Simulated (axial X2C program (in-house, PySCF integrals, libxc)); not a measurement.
**BeAt: from the spin-free to the two-component result**

All values were computed with an axial X2C code built on PySCF integrals. Spin-free means the one-electron spin-free X2C Hamiltonian; two-component (2c) means X2C with spin–orbit coupling and atomic mean-field two-electron Coulomb and Gaunt terms, so the difference of the two also holds small scalar two-electron terms. Basis: At dyall-cv3z [12s14p10d5f1g], Be dyall-cv3z [8s8p3d1f] (cores contracted in-house); Gaussian nuclei, density fitting, unrestricted open shells. Masses: At 209.987 u, Be 9.012 u.

Spin-free state: M_S = 1/2, Λ = 0 (beyond evenly filled blocks: σα); fragments At + Be.

```csv
level,Re (Å),ωe (cm⁻¹),De (eV),μ (D)
PBE0,2.269,565.9,2.586,0.40
r2SCAN0,2.269,568.2,2.663,0.51
LDA,2.253,567.4,2.987,0.26
TPSSh,2.283,551.5,2.541,0.32
```

Dipoles are positive if Be is the positive end.

Two-component determinant lowest at the distance of the search:

Ω = 1/2 (⟨Sz⟩ = 0.49, ⟨Lz⟩ = 0.01 at PBE0); fragments At + Be.

```csv
level,Re (Å),ωe (cm⁻¹),De (eV),μ (D)
PBE0,2.295,531.1,1.831,0.21
r2SCAN0,2.292,536.4,2.008,0.33
LDA,2.280,530.9,2.199,0.07
TPSSh,2.310,515.8,1.828,0.12
```

(1) From the two tables, how do the constants change at the PBE0 level (2c against spin-free)?

The state is one determinant whose occupation by symmetry is held fixed; it was picked as the lowest of a PBE0 search that is not exhaustive. De is counted from the lowest determinant-based energies of the atoms at the same level, without counterpoise correction. Density functionals use the spin component along the axis (collinear). Without a current term, density functionals place determinants with orbital angular momentum somewhat too high.

Answers

(1) At the PBE0 level Re increases by 0.026 Å and ωe goes down by 34.8 cm⁻¹; De changes by -0.755 eV.

Time and hardware: 8 timed runs behind this (inputs of 2 atoms) needed 3.1 to 13 s of wall time each (median 9 s), on 2 threads of Arm Neoverse V1. The hosts were shared, so the times are rough.
